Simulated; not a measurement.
Reaction (cleavage of the Ge–Si bond): `O[SiH]([GeH3])[CH2][GaH2]` + `CNBF` → `C[N]([GeH3])BF` + `O[SiH2][CH2][GaH2]`

Program: an electronic-structure code. Geometries: PBE0-D4/def2-TZVP. ΔE: electronic, gas phase. CCSD(T)/CBS is the MP2 limit (def2-TZVPP, def2-QZVPP) plus CCSD(T) − MP2 in def2-TZVPP, frozen cores. This one scheme is used for every species. DFT in def2-TZVPP. For Ga, Ge outer-core shells are correlated without core-valence functions, which leaves a few kJ/mol of doubt a bond. Scalar relativity is left out up to krypton. Each species was taken in one conformer, which may not be the lowest. Close contacts that the SMILES don't draw, and that count in the energies: Ga···O 2.24 Å in `O[SiH]([GeH3])[CH2][GaH2]`; Ga···O 2.24 Å in `O[SiH2][CH2][GaH2]`.

`O[SiH]([GeH3])[CH2][GaH2]`:

```xyz
14

O     0.035    1.440   -0.616
Si   -0.833    0.179    0.135
Ge   -0.991   -1.659   -1.373
C     0.301   -0.034    1.563
Ga    1.696    1.259    0.870
H    -0.118    1.745   -1.511
H    -2.198    0.696    0.437
H    -1.494   -1.198   -2.755
H     0.381   -2.326   -1.568
H    -1.975   -2.716   -0.843
H    -0.130    0.287    2.512
H     0.697   -1.045    1.665
H     1.767    2.700    1.489
H     2.863    0.672   -0.006
```

`CNBF`:

Cartesian coordinates in Å:
```
C 1.087 0.350 -0.167
N -0.353 0.375 -0.078
B -1.168 -0.694 0.266
F -2.495 -0.518 0.306
H 1.548 1.054 0.532
H 1.443 -0.651 0.079
H 1.434 0.593 -1.176
H -0.782 1.263 -0.289
H -0.715 -1.772 0.527
```

`C[N]([GeH3])BF`:

Z-matrix (Å, degrees):
```
C
N 1 1.452
H 1 1.095 2 111.5
H 1 1.091 2 110.0 3 -119.8
H 1 1.095 2 111.5 3 120.5
Ge 2 1.862 1 115.4 3 -60.3
B 2 1.393 1 120.9 3 119.7
H 6 1.539 2 107.2 1 58.7
H 6 1.527 2 109.6 1 -179.8
H 6 1.539 2 107.2 1 -58.3
F 7 1.341 2 120.3 1 -180.0
H 7 1.199 2 121.7 1 0.0
```

`O[SiH2][CH2][GaH2]`:

Cartesian coordinates in Å:
```
O 0.575 -1.156 -0.588
Si 1.229 0.197 0.204
C -0.364 0.973 0.670
Ga -1.507 -0.361 -0.335
H 1.070 -1.739 -1.164
H 2.106 -0.288 1.303
H 2.064 0.943 -0.775
H -0.561 0.963 1.742
H -0.480 1.987 0.285
H -1.915 -0.013 -1.813
H -2.216 -1.507 0.471
```

```
      level  ΔE (kJ/mol)
     B97M-V         14.7
 r2SCANh-D4         19.4
   PBE-QIDH         13.6
HF/def2-SVP          2.7
```

**Question.** What does CCSD(T)/CBS give? (An estimate is asked.)

**Answer.** Computed: +11.5 kJ/mol. The listed levels differ from it by 3.2, 7.9, 2.1, -8.8 kJ/mol.

**Question.** What do rigid-rotor, harmonic-oscillator terms from PBE0-D4/def2-TZVP frequencies (298.15 K, 1 bar) make of the CCSD(T)/CBS value? (Estimate.)

**Answer.** The calculation gave: ΔZPE = -6.3 kJ/mol, ΔH = +3.8 kJ/mol, ΔS = -8 J/(mol·K), ΔG = +6.1 kJ/mol. Modes under 50 cm⁻¹ make the entropy rough.

Largest T1 diagnostic among the species: 0.013.

From PBE to PBE0 (25 % exact exchange), in def2-TZVPP and without D4, ΔE moves by −4.1 kJ/mol. Leaving LDA and LC-ωPBE aside and taking each functional with its dispersion term where it has one, the values, not all of them listed here, spread over 18.6 kJ/mol, from B2PLYP to PBE-D4. At CCSD(T), def2-SVP lies −5.8 kJ/mol from the extrapolated value and def2-TZVPP −5.0 kJ/mol.

CCSD(T)/CBS has its own doubt, a few kJ/mol and more with outer-core shells, so smaller differences from it don't rank the levels.

Wall times of runs on species here (9 to 14 atoms): PBE-D4/def2-TZVPP single point (4 runs), 1.9 to 7.5 s each on 2 to 4 threads, plus one NVIDIA H100 GPU for one of the runs; PBE0-D4/def2-TZVPP single point (4 runs), 2.2 to 5.5 s each on 2 to 4 threads, plus one NVIDIA H100 GPU for one of the runs; r2SCANh-D4/def2-TZVPP single point (4 runs), 3.5 to 13 s each on 2 to 4 threads, plus one NVIDIA H100 GPU for one of the runs; CCSD(T)/def2-QZVPP single point, 10 s on one NVIDIA H100 GPU, with 2 threads; MP2/def2-QZVPP single point (3 runs), 4.2 to 30 s each on 2 to 4 threads, plus one NVIDIA H100 GPU for 2 of the runs; PBE0-D4/def2-TZVP vibrational analysis (4 runs), 63 s to 2.8 min each on 2 to 4 threads, plus one NVIDIA H100 GPU for 2 of the runs. They ran on AMD EPYC 7R13 or Intel Xeon Platinum 8488C. The hosts and some GPUs were shared, so the times are rough. The program was a development build.
